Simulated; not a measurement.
All-electron atom: the bohrium ion Bh3+ in [Xe] 4f14 5d10 5f14 6s1 6p6 6d5 (not the ground configuration). All-electron calculation, scalar-relativistic Kohn-Sham, BLYP, spin-polarised, spherical densities, finite nucleus; open shells are filled with parallel spins first (spin-orbit coupling, left out, can overturn this in heavy ions); Fermi nuclear charge, rms radius 5.97 fm (estimated from 0.836 A^(1/3) + 0.57 fm). Program: a radial shooting solver on a logarithmic mesh with Libxc functionals.

Normalised radial functions P(r) = r R(r), r in bohr:

```
   r/bohr * 6p up, o 5f up (the largest magnitude, 1.09, reaches the edge; | marks zero, & curves that meet)
0.0005447                             &
0.0008664                             &
 0.001378                             &
 0.002174                             &
 0.003458                             o*
 0.005499                             o*
 0.008676                             o  *
   0.0138                             o   *
  0.02195                             o    *
  0.03462                             |o  *
  0.05507                           * |  o
  0.08758                      *      |      o
   0.1382                             *              o
   0.2198                             |         *    o
   0.3495                       * o   |
   0.5514  o               *          |
    0.877  o                          |                 *
    1.395                 o           |                       *
    2.201                          o  |       *
      3.5                             o*
    5.567                             &
```

6p up: eigenvalue -75.916 eV, 4 radial nodes at r = 0.0484, 0.137, 0.308, 0.670 bohr, <r> = 1.31 bohr, 90 % of the charge inside 1.87 bohr. 5f up: eigenvalue -69.429 eV, 1 radial node at r = 0.326 bohr, <r> = 0.825 bohr, 90 % of the charge inside 1.26 bohr.

The calculation behind this took 0.41 s of wall time on one thread (processor not recorded).
